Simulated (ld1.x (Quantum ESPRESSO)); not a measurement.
Po: one change to a TM potential, before and after

```json
{
  "Element": "polonium (Po)",
  "Generator": "ld1.x (Quantum ESPRESSO) 7.5",
  "Type": "norm-conserving Troullier–Martins (Kleinman–Bylander form)",
  "Functional": "LDA (PZ)",
  "Relativity": "scalar-relativistic",
  "Frozen core": "[Xe] 4f14 5d10",
  "Valence charge": "6",
  "Reference configuration": "6s1.75 6p4.25",
  "Partial waves": "6s (bound): rc 1.80 bohr; 6d channel at 0.35 Ry: rc 1.85 bohr; 6p (bound): rc 2.40 bohr",
  "Local potential": "the p channel",
  "Core correction": "none"
}
```

Change: core [Kr] 4d10 4f14, valence charge 24; reference 5s2 5p6 5d10 6s2 6p3.75; waves now 5p (bound): rc 1.45 bohr; 5d (bound): rc 1.05 bohr; 5f channel at 0.05 Ry: rc 1.25 bohr; 5s (bound): rc 0.85 bohr; local potential the s channel; core correction Bessel-smoothed model core, default radius (core density twice the valence density) (6p, 6s counted twice).

Cutoffs: the cutoffs (Ry, on a coarse ladder) from which the occupation-weighted sum of valence levels, in a spherical-Bessel basis at the reference potential, stays within 10 and 1 mRy of its value at 400 Ry; they do not see the model core or the augmentation charge, which bear on the density cutoff. Errors are all-electron minus pseudo energies relative to the spin-unpolarised reference configuration.

**Question.** What does the change do?

**Answer.** The bound ghost in d disappears; the miss of the reference levels goes from 0.00 to 0.41 eV. In the changed file ld1.x takes every shell without a wave as core, so the model core holds the 6p, 6s electrons as well and exchange and correlation see them twice. This cancels in the reference configuration, but the file is broken for other ones, and its errors say nothing about a proper core correction. Several settings change at once here, so the effects cannot be laid on one of them.

| quantity | base | changed |
| --- | --- | --- |
| cutoff, loose | 30 Ry | 260 Ry |
| cutoff, tight | 50 Ry | over 300 Ry |
| bound ghosts | d | none |
| largest miss of a reference level, eV | 0.00 | 0.41 |
| largest error over its own tests, meV | +232 | -3969 |

 A true bound ghost makes a file unfit for plane-wave use even where its test errors are small: the radial tests pick states by their node count and pass the ghost by.

Run times: of two timed runs behind this, the shorter took 2.2 s of wall time and the longer 4.3 s, on one thread (processor not recorded).
